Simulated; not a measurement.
Coupled-cluster diagnostics for AlCl2(CCH) (C₂HAlCl₂).

Geometry of the singlet (PBE0-D4/def2-SVP):

```xyz
6

Al   -0.395    0.464    1.003
Cl    0.915    0.909    2.562
Cl   -2.425    0.863    1.266
C     0.240   -0.282   -0.608
C     0.651   -0.764   -1.651
H     1.014   -1.189   -2.571
```

Correlated methods freeze 17 core orbitals.

(1) Estimate the CCSD(T) correlation energy, the shares of MP2 and (T), T1 and the reference's ⟨S²⟩ for: charge 0, singlet, own geometry in def2-TZVPP; and the rough time on 4 threads of Arm Neoverse V2 on a shared host.

Answers

(1) 
```
                          state       basis  correlation (eV)  MP2 share (%)  (T) share (%)     T1  ⟨S²⟩ (pure)  wall time
charge 0, singlet, own geometry  def2-TZVPP           -22.150           90.5            4.7  0.011  0.00 (0.00)       36 s
```
Customary marks for T1 are 0.02 (closed shells), 0.045 (open shells) and about 0.05 (3d metals). T1 stays under 0.02 throughout.
